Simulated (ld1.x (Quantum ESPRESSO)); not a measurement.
## How hard is this francium (Fr) PAW potential?

* Element: francium
* Generator: ld1.x (Quantum ESPRESSO) 7.5
* Type: PAW
* Functional: PBE
* Relativity: scalar-relativistic
* Frozen core: [Rn]
* Valence charge: 1
* Reference configuration: 7s1 7p0
* Partial waves: 7s (bound): rcut 1.45, rcutus 1.80 bohr; 7s channel at 4.35 Ry: rcut 1.45, rcutus 1.80 bohr; 7p (bound, empty): rcut 2.25, rcutus 2.50 bohr; 7p channel at 3.55 Ry: rcut 2.25, rcutus 2.50 bohr; 6d channel at 0.1 Ry: rcut 1.70, rcutus 2.25 bohr; 6d channel at 2.45 Ry: rcut 1.70, rcutus 2.25 bohr; 5f channel at -0.1 Ry: rcut 1.75, rcutus 2.25 bohr; 5f channel at 1.3 Ry: rcut 1.75, rcutus 2.25 bohr
* Local potential: all-electron potential smoothed inside 1.45 bohr (lloc = -2)
* Core correction: Bessel-smoothed model core inside 1.55 bohr
* Augmentation charge: PSQ, radius 1.55 bohr

The pseudo-atom Hamiltonian at the reference potential is diagonalised in spherical Bessel functions j_l(qr) that vanish at 20 bohr, with q² up to the cutoff. All-electron valence levels (Ry): 7s -0.1594, 7p -0.0445.

How do the lowest levels (Ry) of each channel move with the cutoff, and are there ghosts?

```csv
cutoff (Ry),s #1,s #2,p #1,p #2,d #1,d #2,f #1,Σ f·Δε (mRy)
8,-2.0896,-0.1555,-0.8881,-0.0432,-0.0150,0.0642,0.0777,3.9
10,-2.0911,-0.1576,-0.8956,-0.0435,-0.0151,0.0641,0.0777,1.9
12,-2.0915,-0.1588,-0.8984,-0.0435,-0.0151,0.0641,0.0777,0.7
15,-2.0916,-0.1593,-0.8996,-0.0436,-0.0152,0.0640,0.0777,0.2
18,-2.0921,-0.1594,-0.8998,-0.0436,-0.0152,0.0640,0.0776,0.0
400,-2.0940,-0.1594,-0.8999,-0.0436,-0.0152,0.0640,0.0775,0.0
```

Result: ghost states, extra bound levels that the all-electron valence spectrum of the same l lacks: s at -28.5 eV, p at -12.2 eV (a true bound ghost makes a file unfit for plane-wave use); 10 mRy is reached at 6 Ry and 1 mRy at 12 Ry.

Test run stopped at test 2 of 2 (negative rho), 1 before it not solved.

Run time: the run behind this took 2.3 s of wall time on one thread (processor not recorded).
